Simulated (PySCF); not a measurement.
A GIAO shielding run with PySCF 2.14 (density fitting, non-relativistic, gas phase) on `FB(F)(F)<-O1CCCC1`, C$_{4}$H$_{8}$BF$_{3}$O:

```
$ OMP_NUM_THREADS=1 python probes_run.py task.json out

{"job": {"kind": "nmr", "xc": "B3LYP", "basis": "pcSseg-1", "pop": false}, "charge": 0, "multiplicity": 1}
B      0.409393     0.527583    -2.095732
O      0.356298     0.584941    -0.444928
C      1.111703    -0.437994     0.247191
C      0.353461    -0.639406     1.542398
C     -1.090619    -0.407656     1.107072
C     -0.954547     0.758843     0.149936
H      2.140306    -0.073958     0.357180
H      1.108422    -1.339794    -0.383217
H      0.528046    -1.635867     1.970957
H      0.657831     0.109800     2.290716
H     -1.474923    -1.289576     0.571626
H     -1.770756    -0.186177     1.940928
H     -1.689591     0.777279    -0.663341
H     -0.952327     1.733369     0.660137
F      1.736676     0.420343    -2.343107
F     -0.184256     1.689872    -2.458628
F     -0.313656    -0.592183    -2.388940
```

Hardware: 1 thread of an Arm Neoverse V2, shared host. The job also computes ring-centre shieldings.

**Question.** How large is the calculation?

**Answer.** 72 electrons, 193 basis functions and 996 auxiliary functions.

**Question.** How long does it take, and how much memory does it need?

**Answer.** 21 s of wall time, with 13 SCF cycles and 4 response iterations; peak memory 1 GiB. Times on a shared host scatter by some tens of per cent.

**Question.** And these other runs on the same molecule and hardware: GIAO shielding at PBE0/pcSseg-1; spin–spin coupling at B3LYP/pcJ-1?

**Answer.** PBE0/pcSseg-1: 193 functions, 28 s; B3LYP/pcJ-1: 323 functions, 94 s.
